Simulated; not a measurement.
All-electron atom: the protactinium ion Pa22+ in [Xe] 4f14 5d1. Method: Dirac Kohn-Sham, PBE, spin-unpolarised, spherical densities, point nucleus; open shells are shared between the two j in proportion to 2j + 1; computed with a radial shooting solver on a logarithmic mesh with Libxc functionals.

Unscreened Slater integrals over Kohn-Sham orbitals (cm^-1). Large and small components are both included.

F0(5d5/2,5d5/2): 248750
F2(5d5/2,5d5/2): 132620
F4(5d5/2,5d5/2): 91757
F0(5d5/2,5d3/2): 251330
F2(5d5/2,5d3/2): 133860
G2(5d5/2,5d3/2): 133450
G4(5d5/2,5d3/2): 92338
F0(5d5/2,5p3/2): 258420
F2(5d5/2,5p3/2): 137500
G1(5d5/2,5p3/2): 173580
G3(5d5/2,5p3/2): 110830
F0(5d5/2,5p1/2): 267370
G3(5d5/2,5p1/2): 104310
F0(5d3/2,5d3/2): 254040
F2(5d3/2,5d3/2): 135370
F0(5d3/2,5p3/2): 261450
F2(5d3/2,5p3/2): 139620
G1(5d3/2,5p3/2): 177060
G3(5d3/2,5p3/2): 113200
F0(5d3/2,5p1/2): 270910
G1(5d3/2,5p1/2): 171240
F0(5p3/2,5p3/2): 269830
F2(5p3/2,5p3/2): 145870
F0(5p3/2,5p1/2): 280580
G2(5p3/2,5p1/2): 144200
F0(5p1/2,5p1/2): 293630

The run behind this took 0.18 s (wall time) on one thread (processor not recorded).
